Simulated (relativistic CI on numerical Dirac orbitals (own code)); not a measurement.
Inner-shell lines of Cu¹⁵⁺

Computed by Dirac-Coulomb-Breit CI, separate exchange-only KLI orbitals for each configuration, a model potential for QED, unscaled Slater integrals (own radial code, finite nucleus).

Configurations in the expansion (outside the closed core 2s2 2p6): 1s2.3s2.3p2, 1s.3s2.3p3, 1s.3s2.3p2.4p, 1s.3s.3p4, 1s2.3s.3p3, 1s.3s.3p3.4p. Levels of other configurations are missing.

The table holds the strongest lines. The upper levels have an inner-shell vacancy. Auger decay, open to those above the ionisation limit, is not computed, and radiative decays to configurations outside the model are missing too. Absolute energies can be off by a few tenths of a per cent, and with unscaled integrals term splittings come out 10 to 25 % too wide, so close lines can change order. LS names give the leading component, which can be well under half, for lower levels too. Brackets number the levels in order of energy.

```csv
E (eV),Upper,Lower,A (s⁻¹),gA (s⁻¹)
9007.3,1s.3s2.3p3 3S°_1 [17],1s2.3s2.3p2 3P_2 [3],1.01e+14,3.04e+14
9008.2,1s.3s2.3p3 1P°_1 [25],1s2.3s2.3p2 1S_0 [5],7.69e+13,2.31e+14
9008.4,1s.3s2.3p3 1D°_2 [21],1s2.3s2.3p2 1D_2 [4],9.65e+13,4.83e+14
9009.2,1s.3s2.3p3 3S°_1 [17],1s2.3s2.3p2 3P_1 [2],5.77e+13,1.73e+14
9010.6,1s.3s2.3p3 3D°_3 [20],1s2.3s2.3p2 3P_2 [3],5.55e+13,3.89e+14
9011.5,1s.3s2.3p3 3S°_1 [17],1s2.3s2.3p2 3P_0 [1],6.79e+13,2.04e+14
9011.6,1s.3s2.3p3 3D°_2 [18],1s2.3s2.3p2 3P_1 [2],6.06e+13,3.03e+14
9011.9,1s.3s2.3p3 3D°_1 [19],1s2.3s2.3p2 3P_1 [2],6.15e+13,1.85e+14
9013.1,1s.3s2.3p3 3P°_2 [24],1s2.3s2.3p2 1D_2 [4],7.22e+13,3.61e+14
9013.7,1s.3s2.3p3 1D°_2 [21],1s2.3s2.3p2 3P_2 [3],6.83e+13,3.42e+14
9014.9,1s.3s.3p4 5P_3 [26],1s2.3s.3p3 5S°_2 [6],6.47e+13,4.53e+14
9015.8,1s.3s2.3p3 1P°_1 [25],1s2.3s2.3p2 1D_2 [4],1.09e+14,3.26e+14
9016.5,1s.3s2.3p3 3P°_1 [23],1s2.3s2.3p2 3P_2 [3],5.20e+13,1.56e+14
9017.4,1s.3s.3p4 5P_2 [27],1s2.3s.3p3 5S°_2 [6],6.55e+13,3.27e+14
9018.6,1s.3s.3p4 5P_1 [28],1s2.3s.3p3 5S°_2 [6],6.54e+13,1.96e+14
9268.7,1s.3s.3p3.4p 5P_3 [87],1s2.3s.3p3 5S°_2 [6],2.34e+13,1.64e+14
9269.0,1s.3s.3p3.4p 5P_2 [88],1s2.3s.3p3 5S°_2 [6],2.34e+13,1.17e+14
9273.3,1s.3s2.3p2.4p 3D°_3 [58],1s2.3s2.3p2 3P_2 [3],2.00e+13,1.40e+14
9275.1,1s.3s2.3p2.4p 1F°_3 [74],1s2.3s2.3p2 1D_2 [4],2.58e+13,1.81e+14
9275.9,1s.3s2.3p2.4p 1P°_1 [83],1s2.3s2.3p2 1S_0 [5],3.53e+13,1.06e+14
```

Cost: the run behind this took 0.59 s of wall time on one thread (processor not recorded).
